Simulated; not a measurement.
Exchange energies: the exact (Fock) value of the Kohn-Sham orbitals and density-functional approximations, in hartree. Species: Bi4+ [Xe] 4f14 5d10 6s1; Ra [Rn] 7s2; Te+ [Kr] 4d10 5s2 5p3; Ba+ [Xe] 6s1. Method: non-relativistic Kohn-Sham, PBE, spin-polarised, spherical densities, point nucleus; computed with a radial shooting solver on a logarithmic mesh with Libxc functionals. Every spin shell is full or empty, so the densities are truly spherical. Functionals are evaluated on that one density, not self-consistently.

functional      Bi4+        Ra       Te+       Ba+
exact       -365.116  -401.304  -168.586  -188.965
LDA          -351.34   -386.51   -160.50   -180.17
PBE          -363.77   -399.80   -167.85   -188.16
revPBE       -364.08   -400.10   -168.08   -188.40
RPBE         -364.20   -400.23   -168.16   -188.49
PW91         -365.17   -401.32   -168.55   -188.95
OPTX         -372.13   -409.14   -170.71   -191.48
WC           -362.77   -398.76   -167.14   -187.41
SOGGA        -358.52   -394.17   -164.77   -184.81
G96          -366.73   -403.02   -169.16   -189.64
EV93         -363.16   -398.97   -168.02   -188.25
revTPSS      -361.76   -397.55   -167.01   -187.19
MS2          -362.60   -398.47   -167.57   -187.79
Tao-Mo       -361.99   -397.81   -167.20   -187.39

Run times: 4 timed runs behind this took 0.21 to 0.29 s of wall time each, on one thread of Arm Neoverse V2. The hosts were shared, so the times are rough.
